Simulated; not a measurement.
`C=C[SiH](O)[GeH2][OH]` + `N[SiH](O)Cl` → `[OH][GeH2][NH][SiH](O)Cl` + `C=C[SiH2]O`  (cleavage of the Ge–Si bond)

Program: an electronic-structure code. Geometries: PBE0-D4/def2-TZVP. ΔE: electronic, gas phase. CCSD(T)/CBS is the MP2 limit (def2-TZVPP, def2-QZVPP) plus CCSD(T) − MP2 in def2-TZVPP, frozen cores. Functionals use def2-TZVPP. B3LYP here is the variant with VWN-RPA as its local correlation; programs differ in this. For Ge outer-core shells are correlated without core-valence functions, which leaves a few kJ/mol of doubt a bond. Scalar relativity is left out up to krypton. Each species was taken in one conformer, which may not be the lowest.

| level | ΔE (kJ/mol) | difference from CCSD(T)/CBS |
| --- | --- | --- |
| ωB97M-V | -23.3 | 1.4 |
| B2PLYP | -25.3 | -0.6 |
| PBE | -6.5 | 18.2 |
| PBE0 | -12.7 | 12.0 |
| B3LYP | -18.2 | 6.5 |
| HF/def2-TZVPP | -39.7 | -15.0 |
| MP2/def2-TZVPP | -33.3 | -8.6 |
| SCS-MP2/def2-QZVPP | -33.3 | -8.6 |
| HF/CBS(def2) | -40.6 | -15.9 |
| MP2/CBS(def2) | -27.9 | -3.2 |
| CCSD(T)/CBS | -24.7 | 0 |

Largest T1 diagnostic among the species: 0.012.

From PBE to PBE0 (25 % exact exchange), in def2-TZVPP and without D4, ΔE moves by −6.1 kJ/mol. In def2-TZVPP, CCSD(T) changes the Hartree–Fock value by +9.6 kJ/mol (the triples alone add +0.5 kJ/mol) and MP2 changes it by +6.4 kJ/mol.

CCSD(T)/CBS has its own doubt, a few kJ/mol and more with outer-core shells, so smaller differences from it don't rank the levels.

Wall-clock times of runs on species here (8 to 14 atoms): PBE0-D4/def2-TZVPP single point (4 runs), 2.3 to 5.5 s each on 2 threads, plus one NVIDIA H100 GPU for 2 of the runs; PBE0-D4/def2-TZVP vibrational analysis (2 runs), 2.2 to 4 min each on 2 threads. The processor was AMD EPYC 7R13 (where recorded). Some hosts and some GPUs were shared with other jobs. The program was a development build.
